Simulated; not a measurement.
The numbers below are computed, except where a source is named.
Bk40+, 57 electrons, occupied as [Kr] 4d10 4f11. Level of theory: scalar-relativistic Kohn-Sham, LDA (Slater exchange, VWN5 correlation), spin-polarised, spherical densities, finite nucleus; open shells are filled with parallel spins first (spin-orbit coupling, left out, can overturn this in heavy ions); Fermi nuclear charge, rms radius 5.82 fm (estimated from 0.836 A^(1/3) + 0.57 fm) (a radial shooting solver on a logarithmic mesh with Libxc functionals).

Normalised radial functions P(r) = r R(r), r in bohr:

r           4d up  4d down
0.002114   0.0006   0.0006
0.002731   0.0011   0.0011
0.003528   0.0022   0.0022
0.004557   0.0043   0.0043
0.005886   0.0083   0.0083
0.007604   0.0160   0.0160
0.009822   0.0305   0.0305
0.01269    0.0573   0.0572
0.01639    0.1051   0.1050
0.02117    0.1871   0.1869
0.02735    0.3197   0.3193
0.03505    0.5100   0.5093
0.04527    0.7686   0.7675
0.05848    1.0482   1.0467
0.07554    1.2392   1.2372
0.09758    1.1645   1.1623
0.126      0.6559   0.6539
0.1628    -0.2834  -0.2843
0.2103    -1.3370  -1.3363
0.2717    -1.9766  -1.9752
0.3509    -1.8692  -1.8691
0.4533    -1.2051  -1.2069
0.5856    -0.5096  -0.5116
0.7564    -0.1288  -0.1297
0.9771    -0.0170  -0.0172
1.262     -0.0010  -0.0010
1.63      0.0000  0.0000

4d up: eigenvalue -2247.9 eV, 1 radial node at r = 0.152 bohr, <r> = 0.315 bohr, 90 % of the charge inside 0.462 bohr. 4d down: eigenvalue -2242.2 eV, 1 radial node at r = 0.152 bohr, <r> = 0.315 bohr, 90 % of the charge inside 0.462 bohr.

Cost: the run behind this took 0.22 s (wall time) on one thread (processor not recorded).
